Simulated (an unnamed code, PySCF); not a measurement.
Energy difference R1 + R2 → P1, each structure at its B3LYP-D3(BJ)/def2-TZVP stationary point, reached from a drawn start (curvature not checked).
P1, CH6O (SMILES C.O) (charge 0, multiplicity 1):
```xyz
8

C     -0.76727    -0.62247    -0.63212
H     -0.99117     0.39290    -0.30762
H      0.19566    -0.64628    -1.14145
H     -1.54318    -0.96133    -1.31651
H     -0.74004    -1.28784     0.23089
O      1.40530     1.23076     1.37573
H      0.86885     0.43238     1.33491
H      1.57197     1.46178     0.45617
```
R1, CH4 (SMILES C) (charge 0, multiplicity 1, Z-matrix in Å and degrees):
```
C
H 1 1.0892
H 1 1.0892 2 109.47
H 1 1.0892 2 109.47 3 -120.00
H 1 1.0892 2 109.47 3 120.00
```
R2, H2O (SMILES O) (charge 0, multiplicity 1):
```xyz
3

O      0.00000     0.00000     0.38961
H      0.00000     0.76499    -0.19486
H      0.00000    -0.76499    -0.19486
```

P less R. No zero-point or thermal terms. One arrangement of each flexible species, with no search for the lowest. No counterpoise correction.

Frozen-core correlation throughout. CBS: X⁻³ extrapolation of the correlation energy, Hartree–Fock from the larger set.

Codes used: the unnamed code with Gaussian orbitals; PySCF for the D3/D4 terms. All values are computed, each at the level named.

### Question
Estimate the reaction energy that B3LYP-D4/def2-TZVPPD returns for this input.

### Answer
-2 kJ/mol

### Question
Give the reaction energy at the level CCSD(T)/CBS(aug-cc-pVTZ, aug-cc-pVQZ).

### Answer
-3 kJ/mol

### Question
What is the computed reaction energy (PBE0-D4/def2-TZVPPD)?

### Answer
-3 kJ/mol
